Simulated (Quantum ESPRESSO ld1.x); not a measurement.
Problem. Charge is removed step by step from the 1s level of neutral lithium, starting from [He] 2s1. All-electron calculation, scalar-relativistic Kohn-Sham, BLYP, spin-unpolarised, spherical densities, point nucleus; without spin polarisation the odd electron is poorly described. Program: ld1.x of Quantum ESPRESSO 7.5. At the starting occupation the eigenvalue is -52.066 eV. Estimate the energy to remove one whole electron from this level, the eigenvalue at the end, and how far E(n) bends from a straight line.

Solution. Delta-SCF 68.705 eV; final eigenvalue -86.371 eV; the deviation from the straight line is -4.301 eV at 0.5 electron removed, the largest on the grid computed. Slater's transition state (half an electron removed) gives 68.447 eV. Integrating minus the eigenvalue over the occupation (Janak's theorem) gives 68.705 eV. In this scalar-relativistic scheme the density is built from large components alone, so the theorem holds only approximately. The mean slope of the eigenvalue, de/dn, is 34.3 eV per electron.

Timing: 9 timed runs behind this took 0.55 to 0.68 s of wall time each (median 0.61 s), on one thread (processor not recorded).
